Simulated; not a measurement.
All-electron atom: Fr LXIX in [Ar] 3d1.

Method: scalar-relativistic Kohn-Sham, LDA (Slater exchange, Perdew-Wang correlation), spin-polarised, spherical densities, finite nucleus; open shells are filled with parallel spins first (spin-orbit coupling, left out, can overturn this in heavy ions); Fermi nuclear charge, rms radius 5.6951 fm; computed with a radial shooting solver on a logarithmic mesh with Libxc functionals.

Energy parts (hartree):
| part | energy |
|---|---|
| total | -18966.0790 |
| kinetic | 22495.7799 |
| electron-nucleus | -43196.8968 |
| Hartree | 1947.5928 |
| exchange-correlation | -212.5550 |

Orbitals (lengths in bohr, moments of r in powers of bohr):
1s up: occ. 1; eigenvalue (hartree) -3922.779; <r> 0.01481
1s down: occ. 1; eigenvalue (hartree) -3922.771; <r> 0.01481
2s up: occ. 1; eigenvalue (hartree) -878.2628; <r> 0.06183
2s down: occ. 1; eigenvalue (hartree) -878.0030; <r> 0.06182
2p up: occ. 3; eigenvalue (hartree) -774.2379; <r> 0.05669
2p down: occ. 3; eigenvalue (hartree) -774.0183; <r> 0.05667
3s up: occ. 1; eigenvalue (hartree) -341.8496; <r> 0.1519
3s down: occ. 1; eigenvalue (hartree) -341.5408; <r> 0.1519
3p up: occ. 3; eigenvalue (hartree) -311.8378; <r> 0.1522
3p down: occ. 3; eigenvalue (hartree) -311.5329; <r> 0.1523
3d up: occ. 1; eigenvalue (hartree) -288.5652; <r> 0.1355
3d down: occ. 0; eigenvalue (hartree) -288.1836; <r> 0.1356

The highest occupied level is 3d up at -7852.3 eV. The electron density at the nucleus is 4.423e+06 e/bohr^3 (large components only). Spin moment in Bohr magnetons: 1. For comparison, the ionisation energy in NIST's Atomic Spectra Database is 8020 eV (theoretical). In exact Kohn-Sham theory the highest level is minus the ionisation energy, but local and semilocal functionals leave it too shallow, through self-interaction and a potential that decays too fast; potentials with the right tail come closer. The density falls to 0.001 e/bohr^3 at r = 0.50 bohr. Summed over all electrons, <r^2> = 0.2681 bohr^2, which gives a Langevin (diamagnetic) susceptibility term of -0.212 x 10^-6 cm^3/mol. The spin density at the nucleus is -54.0 e/bohr^3 (1s -12.9, 2s -137.8, 3s 96.7).

Timing: the run behind this took 0.19 s (wall time) on one thread (processor not recorded).
